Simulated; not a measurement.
Reactions of F2GaH3OSi, SMILES `[F][Ga]([F])[O][SiH3]`.

Gas-phase electronic energies from the program, PBE0-D4/def2-TZVP geometries. CCSD(T)/CBS is the MP2 limit (def2-TZVPP, def2-QZVPP) plus CCSD(T) − MP2 in def2-TZVPP, frozen cores. This one scheme is used for every species, atoms too. DFT in def2-TZVPP. No spin–orbit coupling; open shells (•) take unrestricted orbitals. Spin–orbit coupling would lower the free atoms: a little for F, O, Si; clearly for Ga. def2 core potentials past Kr. Bonds to Ga, Ge, Hf, I, Te are less sure, by a few kJ/mol each and by 10 to 20 or more in all where they break to atoms, as the def2 sets lack core-valence functions. Scalar relativity is left out up to krypton. One conformer a species, not always the lowest.

```csv
reaction,CCSD(T)/CBS(def2) (kcal/mol)
`[F][Ga]([F])[O][SiH3]` + H₂ → `[F][GaH][O][SiH3]` + H–F,?
`[F][Ga]([F])[O][SiH3]` + `O=C[TeH]` → `O=C[Te][SiH3]` + `[OH][Ga]([F])[F]`,8.3
`[F][Ga]([F])[O][SiH3]` → 2 F• + Ga• + 3 H• + O• + Si•,662.1
`[F][Ga]([F])[O][SiH3]` + `[OH][GeH]` → `[SiH3][O][GeH]` + `[OH][Ga]([F])[F]`,?
`[F][Ga]([F])[O][SiH3]` + H₂ → `[F][GaH][F]` + `O[SiH3]`,8.1
`[F][Ga]([F])[O][SiH3]` + `[SH][Hf]([Cl])([Cl])[Cl]` → `[F][Ga]([F])[SH]` + `[SiH3][O][Hf]([Cl])([Cl])[Cl]`,-24.8
`[F][Ga]([F])[O][SiH3]` + `N=C(N)Cl` → `[NH2][Ga]([F])[O][SiH3]` + `N=C(F)Cl`,18.1
`[F][Ga]([F])[O][SiH3]` + HI → `[F][Ga]([F])[I]` + `O[SiH3]`,?
`[F][Ga]([F])[O][SiH3]` + `CC(=N)[SiH3]` → `C/C([SiH3])=N\[SiH3]` + `[OH][Ga]([F])[F]`,17.1
`[F][Ga]([F])[O][SiH3]` + NH₃ → `[NH2][Ga]([F])[O][SiH3]` + H–F,5.0
```

Fill in the missing values. (Best estimate.)

The calculation gave: `[F][Ga]([F])[O][SiH3]` + H₂ → `[F][GaH][O][SiH3]` + H–F: +8.7 kcal/mol; `[F][Ga]([F])[O][SiH3]` + `[OH][GeH]` → `[SiH3][O][GeH]` + `[OH][Ga]([F])[F]`: +1.0 kcal/mol; `[F][Ga]([F])[O][SiH3]` + HI → `[F][Ga]([F])[I]` + `O[SiH3]`: -14.7 kcal/mol.

Largest T1 diagnostic: 0.016, for `O=C[TeH]`.

Wall-clock times of runs on species here (2 to 14 atoms): PBE0-D4/def2-TZVPP single point (22 runs), 0.05 to 6 s each on 2 to 4 threads, plus one NVIDIA H100 GPU for one of the runs; PBE0-D4/def2-TZVP vibrational analysis (20 runs), 0.15 s to 3.8 min each on 2 to 4 threads, plus one NVIDIA H100 GPU for 2 of the runs. They ran on various AMD EPYC, Arm Neoverse and Intel Xeon processors (where recorded). Some hosts and some GPUs were shared, so the times are rough. The program was a development build.
